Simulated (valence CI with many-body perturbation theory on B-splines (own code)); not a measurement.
## Rg VII: calculated level list

Calculated by relativistic CI+MBPT: five valence electrons over a frozen Dirac-Fock core [Rn] 5f14, radial functions for each j: 7 s, 7 p, 8 d, 6 f, 4 g, 1 h, with the one-electron correlation potential Σ1 (screened to all orders), the two-electron term Σ2, the three-electron term Σ3, Breit, model QED; selected single and double excitations, second order for the rest, scaled by the run's own slope (own B-spline code, finite nucleus).

No measured levels were compared; by estimate terms of the open shell hold to 2 to 4 % of their energy, and close levels can change places; different configurations can be misplaced against each other by 1,000 to 8,000 cm⁻¹. Among the levels kept, up to 1600 cm⁻¹ of a level comes from second order outside the variational space, and about a tenth of that is noise between levels of different J, which matters for small intervals. The start configuration was taken from a lighter ion of the sequence.

Levels 91 to 135 of 209, with energies above the lowest level, (6d3/2^4 6d5/2) J=5/2. "Leading %" is the weight of the configuration and term that name the level; weights of strongly mixed levels are sums over their largest components and can fall short. In the jj column 3d3/2^4 stands for four electrons in 3d with j = 3/2. Lifetimes count E1, E2, E3, M1 and M2 decay at the calculated energies, and are blank where another channel may lead or the interval is too uncertain; long ones can be off by a factor of two.

| No. | Configuration | Term | J | E (cm⁻¹) | Leading % | Lifetime | Second component | Leading jj |
| --- | --- | --- | --- | --- | --- | --- | --- | --- |
| 91 | 6d⁴7s | ⁴F | 7/2 | 163300 | 36 | 504 μs | 28 % 6d⁴7s ²G | 6d3/2 6d5/2^3 7s (90 %) |
| 92 | 6d⁴7s | ²D | 3/2 | 164590 | 32 | 87.8 μs | 29 % 6d⁴7s ⁴P | 6d3/2 6d5/2^3 7s (61 %) |
| 93 | 6d⁴7s | ²S | 1/2 | 165540 | 48 | 366 μs | 27 % 6d⁴7s ⁴P | 6d3/2 6d5/2^3 7s (66 %) |
| 94 | 6d³7s² | ⁴F | 5/2 | 165560 | 36 | 235 μs | 20 % 6d⁴7s ²F | 6d3/2 6d5/2^3 7s (42 %) |
| 95 | 6d⁴7s | ²G | 9/2 | 165630 | 74 | 434 μs | 13 % 6d⁴7s ⁴F | 6d3/2 6d5/2^3 7s (84 %) |
| 96 | 6d³7s² | ⁴F | 5/2 | 166640 | 34 | 173 μs | 14 % 6d⁴7s ²D | 6d3/2^2 6d5/2 7s^2 (42 %) |
| 97 | 6d⁴7p | ⁶F° | 5/2 | 167360 | 28 | 845 ps | 14 % 6d⁴7p ⁴F° | 6d3/2^3 6d5/2 7p1/2 (81 %) |
| 98 | 6d⁴7s | ²F | 7/2 | 168710 | 34 | 479 μs | 20 % 6d⁴7s ²G | 6d3/2 6d5/2^3 7s (53 %) |
| 99 | 6d⁴7p | ²G° | 9/2 | 169180 | 21 | 947 ps | 14 % 6d⁴7p ⁴I° | 6d3/2^3 6d5/2 7p1/2 (93 %) |
| 100 | 6d⁴7p | ⁴F° | 7/2 | 169750 | 19 | 689 ps | 11 % 6d⁴7p ⁴G° | 6d3/2^3 6d5/2 7p1/2 (88 %) |
| 101 | 6d⁴7p | ⁴P° | 3/2 | 170260 | 29 | 294 ps | 26 % 6d⁴7p ⁶D° | 6d3/2^3 6d5/2 7p1/2 (74 %) |
| 102 | 6d⁴7s | ²D | 5/2 | 171490 | 44 | 247 μs | 30 % 6d⁴7s ²F | 6d3/2 6d5/2^3 7s (66 %) |
| 103 | 6d⁴7s | ²P | 1/2 | 171800 | 36 | 39.4 μs | 20 % 6d³7s² ²P | 6d3/2^2 6d5/2 7s^2 (37 %) |
| 104 | 6d⁴7s | ²D | 3/2 | 173020 | 24 | 14.6 μs | 19 % 6d³7s² ²P | 6d3/2 6d5/2^3 7s (41 %) |
| 105 | 6d⁴7s | ⁴F | 9/2 | 175970 | 31 | 230 μs | 23 % 6d⁴7s ²G | 6d5/2^4 7s (61 %) |
| 106 | 6d⁴7p | ²F° | 7/2 | 176510 | 20 | 214 ps | 12 % 6d⁴7p ⁴D° | 6d3/2^3 6d5/2 7p1/2 (88 %) |
| 107 | 6d⁴7s | ²P | 3/2 | 176670 | 31 | 12.8 μs | 18 % 6d³7s² ⁴P | 6d3/2 6d5/2^3 7s (39 %) |
| 108 | 6d³7s² | ²G | 9/2 | 177430 | 24 | 111 μs | 24 % 6d³7s² ²H | 6d3/2^2 6d5/2 7s^2 (58 %) |
| 109 | 6d³7s² | ⁴F | 7/2 | 177590 | 40 | 76.8 μs | 19 % 6d³7s² ²G | 6d3/2^2 6d5/2 7s^2 (47 %) |
| 110 | 6d⁴7p | ⁴P° | 5/2 | 178130 | 18 | 175 ps | 12 % 6d⁴7p ⁶P° | 6d3/2^3 6d5/2 7p1/2 (78 %) |
| 111 | 6d³7s² | ⁴P | 1/2 | 183170 | 35 | 6.93 μs | 25 % 6d⁴7s ²P | 6d3/2^2 6d5/2 7s^2 (48 %) |
| 112 | 6d⁴7s | ²F | 7/2 | 185140 | 50 | 164 μs | 21 % 6d⁴7s ²G | 6d5/2^4 7s (78 %) |
| 113 | 6d⁴7p | ²D° | 3/2 | 189890 | 21 | 479 ps | 16 % 6d⁴7p ⁶F° | 6d3/2^2 6d5/2^2 7p1/2 (78 %) |
| 114 | 6d⁴7s | ²D | 3/2 | 190180 | 59 | 235 μs | 14 % 6d⁴7s ²P | 6d5/2^4 7s (69 %) |
| 115 | 6d⁴7p | ⁶F° | 1/2 | 190880 | 38 | 416 ps | 26 % 6d⁴7p ⁴D° | 6d3/2^2 6d5/2^2 7p1/2 (90 %) |
| 116 | 6d⁴7p | ⁶F° | 5/2 | 190890 | 26 | 513 ps | 17 % 6d⁴7p ²F° | 6d3/2^2 6d5/2^2 7p1/2 (83 %) |
| 117 | 6d⁴7s | ²D | 5/2 | 191640 | 54 | 107 μs | 19 % 6d⁴7s ²F | 6d5/2^4 7s (56 %) |
| 118 | 6d⁴7p | ⁴H° | 7/2 | 192510 | 23 | 389 ps | 15 % 6d⁴7p ²G° | 6d3/2^2 6d5/2^2 7p1/2 (87 %) |
| 119 | 6d⁴7p | ⁴I° | 9/2 | 193980 | 29 | 483 ps | 14 % 6d⁴7p ⁴F° | 6d3/2^2 6d5/2^2 7p1/2 (93 %) |
| 120 | 6d³7s² | ⁴P | 5/2 | 194990 | 51 | 3.65 μs | 24 % 6d³7s² ²D | 6d3/2^2 6d5/2 7s^2 (70 %) |
| 121 | 6d⁴7p | ⁴D° | 3/2 | 197420 | 32 | 494 ps | 22 % 6d⁴7p ⁴F° | 6d3/2^2 6d5/2^2 7p1/2 (73 %) |
| 122 | 6d⁴7p | ⁴H° | 7/2 | 198570 | 27 | 257 ps | 13 % 6d⁴7p ⁶P° | 6d3/2^2 6d5/2^2 7p1/2 (91 %) |
| 123 | 6d⁴7p | ⁴I° | 11/2 | 199110 | 32 | 506 ps | 17 % 6d⁴7p ⁴H° | 6d3/2^2 6d5/2^2 7p1/2 (96 %) |
| 124 | 6d³7s² | ²G | 7/2 | 199640 | 44 | 28.4 μs | 43 % 6d³7s² ⁴F | 6d3/2 6d5/2^2 7s^2 (83 %) |
| 125 | 6d⁴7p | ⁴G° | 5/2 | 199950 | 24 | 211 ps | 9 % 6d⁴7p ²F° | 6d3/2^2 6d5/2^2 7p1/2 (77 %) |
| 126 | 6d³7s² | ⁴F | 9/2 | 201380 | 51 | 53.9 μs | 41 % 6d³7s² ²H | 6d3/2 6d5/2^2 7s^2 (89 %) |
| 127 | 6d⁴7p | ²I° | 13/2 | 203060 | 36 | 539 ps | 31 % 6d⁴7p ²K° | 6d3/2^2 6d5/2^2 7p1/2 (95 %) |
| 128 | 6d⁴7p | ²H° | 9/2 | 203220 | 23 | 279 ps | 13 % 6d⁴7p ⁴G° | 6d3/2^2 6d5/2^2 7p1/2 (94 %) |
| 129 | 6d⁴7p | ⁴P° | 1/2 | 203330 | 29 | 230 ps | 17 % 6d⁴7p ⁶D° | 6d3/2^2 6d5/2^2 7p1/2 (81 %) |
| 130 | 6d⁴7p | ⁴F° | 5/2 | 203380 | 25 | 267 ps | 17 % 6d⁴7p ⁴D° | 6d3/2^2 6d5/2^2 7p1/2 (83 %) |
| 131 | 6d⁴7p | ²F° | 7/2 | 206340 | 22 | 282 ps | 19 % 6d⁴7p ⁴G° | 6d3/2^2 6d5/2^2 7p1/2 (84 %) |
| 132 | 6d³7s² | ²P | 1/2 | 206570 | 42 | 19.5 μs | 25 % 6d³7s² ⁴P | 6d3/2 6d5/2^2 7s^2 (66 %) |
| 133 | 6d⁴7p | ⁴P° | 3/2 | 207610 | 13 | 244 ps | 12 % 6d⁴7p ⁴F° | 6d3/2^2 6d5/2^2 7p1/2 (65 %) |
| 134 | 6d⁴7p | ²H° | 9/2 | 207730 | 25 | 250 ps | 20 % 6d⁴7p ⁴H° | 6d3/2^2 6d5/2^2 7p1/2 (90 %) |
| 135 | 6d³7s² | ⁴P | 3/2 | 208860 | 38 | 9.58 μs | 35 % 6d³7s² ²D | 6d3/2 6d5/2^2 7s^2 (88 %) |

Where two levels of one J and parity lie close, their mixing, g and order are uncertain.

Cost: the calculation behind this took 16 min of wall time on one thread of Intel Xeon at 2.3 GHz. The host was shared with other jobs.
